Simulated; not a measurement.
Effect of the nuclear size on neutral oganesson, [Rn] 5f14 6d10 7s2 7p6. All-electron calculation, Dirac Kohn-Sham, relativistic LDA (MacDonald-Vosko exchange, VWN5 correlation), spin-unpolarised, spherical densities, finite nucleus; Fermi nuclear charge, rms radius 6.14 fm. Program: a radial shooting solver on a logarithmic mesh with Libxc functionals. The rms radius is varied about that value; shifts are against it.

| rms radius (fm) | total energy shift (eV) | density at nucleus (e/bohr^3) | 1s1/2 shift (meV) | 2s1/2 shift (meV) | 6s1/2 shift (meV) | 6p1/2 shift (meV) | 7s1/2 shift (meV) | 7p1/2 shift (meV) | 7p3/2 shift (meV) |
|---|---|---|---|---|---|---|---|---|---|
| 5.0063 | -1710 | 7.393e+07 | -582000 | -134000 | -782 | -147 | -136 | -17.5 | 5.24 |
| 5.5646 | -861 | 6.602e+07 | -293000 | -67400 | -394 | -74.1 | -68.5 | -8.82 | 2.64 |
| 6.1352 | 0 | 5.947e+07 | 0.000 | 0.000 | 0.000 | 0.000 | 0.000 | 0.000 | 0.000 |
| 6.5769 | 663 | 5.521e+07 | 226000 | 51800 | 302 | 57.3 | 52.6 | 6.82 | -2.04 |
| 7.5279 | 2080 | 4.776e+07 | 710000 | 162000 | 947 | 181 | 165 | 21.5 | -6.44 |

Slopes of the eigenvalues against <r^2> in GHz/fm^2, as finite differences over the two radii next to the reference (eigenvalue slopes, not the field-shift constants of lines): 1s1/2 1.02e+07, 2s1/2 2340000, 6s1/2 13700, 6p1/2 2580, 7s1/2 2380, 7p1/2 308, 7p3/2 -92.2.

Timing: 5 timed runs behind this needed 0.17 to 0.2 s of wall time each (median 0.18 s), on one thread (processor not recorded).
